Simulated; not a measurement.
Task: Name a neutral molecule of C, N, Si, Zn and H with HOMO–LUMO gap (B3LYP/def2-TZVPP) between 5.35 and 5.65 eV and size of the dipole moment (B3LYP/def2-TZVPP) between 1.20 and 1.50 D (PBE0-D4/def2-TZVP geometry).

Result: `C[SiH2][Zn][NH2]` (5.49 eV, 1.30 D). Other molecules can fit too; these were computed, each in one conformer that needn't be the lowest.

B3LYP here is the variant with VWN-RPA as its local correlation; programs differ in this.

Wall-clock time of a run on this molecule: PBE0-D4/def2-TZVP vibrational analysis, 4.9 min. It ran on 4 threads of Intel Xeon at 2.5 GHz. Shared host; development build.
